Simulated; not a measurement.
Reactions of BH$_{6}$NSi (`B[SiH2]N`).

Gas-phase electronic energies from the program, PBE0-D4/def2-TZVP geometries. CCSD(T)/CBS adds triple-zeta CCSD(T) − MP2 to the extrapolated MP2 energy (def2 sets, frozen cores). This one scheme is used for every species. Functionals use def2-TZVPP. For Ge outer-core shells are correlated without core-valence functions, which leaves a few kJ/mol of doubt a bond. Scalar relativity is left out up to krypton. Each species was taken in one conformer, which may not be the lowest.

```tsv
reaction	CCSD(T)/CBS(def2) (kJ/mol)
`B[SiH2]N` + `CC1BOB1` → `CB[SiH2]N` + `B1CBO1`	-57
`B[SiH2]N` + `O[SiH2][GeH3]` → `BO[SiH2][GeH3]` + `N[SiH3]`	?
`B[SiH2]N` + `CO[SiH2]N` → `BN[SiH2]OC` + `N[SiH3]`	-158
`B[SiH2]N` + `N=C(F)S` → `N=C(F)S[SiH2]N` + BH₃	?
`B[SiH2]N` + HCl → `B[SiH2]Cl` + NH₃	-54
`B[SiH2]N` + `CO[SiH2]S[SiH3]` → `BO[SiH2]S[SiH3]` + `C[SiH2]N`	-260
```

Task: Fill in the missing values. (Best estimate.)

Result: The calculation gave: `B[SiH2]N` + `O[SiH2][GeH3]` → `BO[SiH2][GeH3]` + `N[SiH3]`: -165.5 kJ/mol; `B[SiH2]N` + `N=C(F)S` → `N=C(F)S[SiH2]N` + BH₃: -90.2 kJ/mol.

Largest T1 diagnostic: 0.014, for `B1CBO1`.

Wall times of runs on species here (2 to 13 atoms): PBE0-D4/def2-TZVPP single point (18 runs), 0.2 to 7 s each; PBE0-D4/def2-TZVP vibrational analysis (14 runs), 1.5 s to 6.3 min each. They ran on 2 to 4 threads of various AMD EPYC, Arm Neoverse and Intel Xeon processors (where recorded). Some hosts were shared, and the program was a development build.
